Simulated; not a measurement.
Harmonic frequencies (cm⁻¹) at PBE0-D4/def2-TZVP from the program: 114, 176, 251, 531, 542, 584, 632, 687, 780, 838, 887, 1240, 1446, 1451, 1578, 2038, 3056, 3148, 3159, 3560, 3656.

Each molecule was computed in one conformer, which needn't be the lowest.

Task: Which molecule is it?
A. `N[Si](N)Cl`•
B. `[CH3][GeH][NH2]`•
C. `C[N][GeH3]`•
D. `C=C[Si](F)F`•

Result: B.

Wall times of runs on species here: PBE0-D4/def2-TZVP vibrational analysis (4 runs), 57 s to 1.9 min each. They ran on 4 threads of various Arm Neoverse and Intel Xeon processors. Shared hosts; development build.
